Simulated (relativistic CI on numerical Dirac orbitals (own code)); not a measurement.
## Electric-dipole transitions in Th LIV

Computed by Dirac-Coulomb-Breit CI, orbitals from a KLI potential per configuration, QED by a radiative potential, unscaled Slater integrals (own radial code, finite nucleus).

Configurations in the expansion (outside the closed core [Ar] 3d10): 4s²4p⁶4d, 4s²4p⁶4f, 4s²4p⁵4d², 4s²4p⁵4d4f, 4s4p⁶4d², 4s4p⁶4d4f, 4s²4p⁶5s, 4s²4p⁶5p, 4s²4p⁶5d, 4p⁶4d²4f, 4s²4p⁵4d5s, 4s²4p⁶5f, 4s4p⁶4f5s, 4s²4p⁵4d5p, 4s²4p⁶5g, 4s²4p⁵4d5d, 4s4p⁶4d5s, 4p⁶4d³, 4p⁵4d⁴, 4p⁵4d³4f, 4p⁶4d4f², 4p⁶4f³, 4p⁵4d²4f², 4p⁵4d4f³, 4p⁶4f²5s, 4s4p⁶4f², 4s4p⁵4f³, 4s4p⁶4f5p, 4s4p⁵4f²5p, 4p⁶4f²5p. Double excitations out of closed p, d and f shells are left out; levels of such configurations are missing from the list, as are those of other unlisted configurations, and high levels can miss mixing partners. These lack a partner that the ground configuration has and come out too high: 4s²4p⁵4d5s, 4s²4p⁵4d5p, 4s²4p⁵4d5d, 4s²4p⁶5d, 4s²4p⁶5f.

```
λ vac (Å)                   Lower                    Upper   A (s⁻¹)  log gf  S velocity/length
   8.4185      4s²4p⁶4d ²D3/2 [1]  4s²4p⁵4d5d ²F°5/2 [353]  2.21e+13    0.15               0.97
   8.4201      4s²4p⁶4d ²D5/2 [2]  4s²4p⁵4d5d ²F°7/2 [386]  1.81e+13    0.19               0.97
   9.0640      4s²4p⁶4d ²D3/2 [1]    4s²4p⁶5f ²F°5/2 [295]  2.58e+13    0.28               0.94
   9.3829      4s²4p⁶4d ²D5/2 [2]    4s²4p⁶5f ²F°7/2 [297]  3.01e+13    0.50               0.94
   24.049      4s²4p⁶4d ²D3/2 [1]    4s²4p⁵4d² ²D°3/2 [37]  1.15e+13    0.60               0.80
   24.259      4s²4p⁶4d ²D5/2 [2]    4s²4p⁵4d² ²P°3/2 [75]  7.36e+12    0.41               0.86
   24.372      4s²4p⁶4d ²D5/2 [2]    4s²4p⁵4d² ²F°7/2 [73]  7.23e+12    0.71               0.82
   24.462      4s²4p⁶4d ²D5/2 [2]    4s²4p⁵4d² ²D°5/2 [71]  7.95e+12    0.63               0.79
   25.635      4s²4p⁶4d ²D3/2 [1]    4s²4p⁵4d² ⁴G°5/2 [34]  2.17e+12    0.11               0.81
   28.528    4s²4p⁵4d² ²G°7/2 [6]     4s4p⁶4d² ⁴F5/2 [125]  3.57e+12    0.42               0.96
   28.537  4s²4p⁵4d² ²H°11/2 [13]     4s4p⁶4d² ²G9/2 [130]  3.08e+12    0.58               1.01
   28.700    4s²4p⁵4d² ⁴G°9/2 [9]     4s4p⁶4d² ⁴F7/2 [127]  3.15e+12    0.49               0.99
   37.198      4s²4p⁶4d ²D3/2 [1]     4s²4p⁶4f ²F°5/2 [28]  3.20e+12    0.60               0.84
   38.576    4s²4p⁵4d² ²G°7/2 [6]    4s²4p⁵4d4f ²H9/2 [54]  1.33e+12    0.47               0.98
   38.992  4s²4p⁵4d² ²H°11/2 [13]   4s²4p⁵4d4f ⁴H13/2 [88]  1.35e+12    0.64               0.94
   40.358      4s²4p⁶4d ²D5/2 [2]    4s²4p⁵4d² ²D°5/2 [33]  2.52e+12    0.57               0.70
   40.693      4s²4p⁶4d ²D5/2 [2]    4s²4p⁵4d² ²P°3/2 [32]  1.88e+12    0.27               0.80
   41.376      4s²4p⁶4d ²D5/2 [2]     4s²4p⁶4f ²F°7/2 [31]  1.65e+12    0.53               0.81
   41.378      4s²4p⁶4d ²D3/2 [1]    4s²4p⁵4d² ²D°3/2 [21]  1.70e+12    0.24               0.70
   42.737  4s²4p⁵4d² ⁴G°11/2 [24]  4s²4p⁵4d4f ²I13/2 [109]  1.26e+12    0.68               0.95
```

Terms are leading LS components. Brackets give the number of a level in order of energy, since labels repeat. The list gives strong lines, with weight on those to low levels, among the lowest 400 of 8280 levels, so that lines to higher ones, which can be the strongest, are missing. Levels whose partners in the same complex of configurations lie outside the list can be far off, and so can their lines. Rates are taken at the computed energies, electric ones in the length gauge. A velocity-to-length ratio far from 1 marks an uncertain rate.

At this charge energies of transitions that change n are usually good to better than 1 %, and those within a shell (Δn = 0) to a few per cent.

LS names give the leading component of a level, which can be under half, so a name can repeat, a term be missing and a line seem to break the LS rules.

Run time: the run behind this took 25 s (wall time) on one thread of Arm Neoverse N1. The host was shared, so the time is rough.
